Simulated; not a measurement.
Problem. All-electron atom: neutral francium in [Rn] 7s1. All-electron calculation, scalar-relativistic Kohn-Sham, PBE, spin-polarised, spherical densities, finite nucleus; open shells are filled with parallel spins first (spin-orbit coupling, left out, can overturn this in heavy ions); Fermi nuclear charge, rms radius 5.6951 fm. Program: a radial shooting solver on a logarithmic mesh with Libxc functionals. Some entries of the table are withheld. Estimate them.

| orbital | occ. | eigenvalue (eV) | <r> (bohr) |
|---|---|---|---|
| 1s up | 1 | -101308.7 | 0.01480 |
| 1s down | 1 | -101308.7 | 0.01480 |
| 2s up | 1 | -18535.38 | 0.06222 |
| 2s down | 1 | -18535.37 | 0.06222 |
| 2p up | 3 | -15675.99 | 0.05719 |
| 2p down | 3 | -15675.99 | 0.05719 |
| 3s up | 1 | -4572.345 | 0.1605 |
| 3s down | 1 | -4572.344 | 0.1605 |
| 3p up | 3 | -3766.005 | 0.1635 |
| 3p down | 3 | -3766.003 | 0.1635 |
| 3d up | 5 | -3003.863 | 0.1484 |
| 3d down | 5 | -3003.862 | 0.1484 |
| 4s up | 1 | -1106.139 | 0.3502 |
| 4s down | 1 | -1106.137 | 0.3502 |
| 4p up | 3 | -842.0798 | 0.3751 |
| 4p down | 3 | -842.0769 | 0.3751 |
| 4d up | 5 | -555.3772 | 0.3914 |
| 4d down | 5 | -555.3739 | 0.3914 |
| 4f up | 7 | -244.1685 | 0.3971 |
| 4f down | 7 | -244.1651 | 0.3971 |
| 5s up | 1 | -221.4953 | 0.7501 |
| 5s down | 1 | -221.4899 | 0.7501 |
| 5p up | 3 | -143.5250 | 0.8475 |
| 5p down | 3 | -143.5173 | 0.8475 |
| 5d up | 5 | -57.5987 | 1.034 |
| 5d down | 5 | -57.5845 | 1.034 |
| 6s up | 1 | -28.3903 | (1) |
| 6s down | 1 | -28.3553 | (2) |
| 6p up | 3 | (3) | 2.267 |
| 6p down | 3 | (4) | 2.252 |
| 7s up | 1 | -2.3538 | 5.450 |
| 7p up | 0 | -0.7269 | 8.357 |
| 6d up | 0 | (5) | 6.896 |

Solution. 
(1) 6s up <r> (bohr): 1.764
(2) 6s down <r> (bohr): 1.762
(3) 6p up eigenvalue (eV): -12.2221
(4) 6p down eigenvalue (eV): -12.1165
(5) 6d up eigenvalue (eV): -0.3609

Run time: the calculation behind this needed 5.6 s of wall time on one thread (processor not recorded).
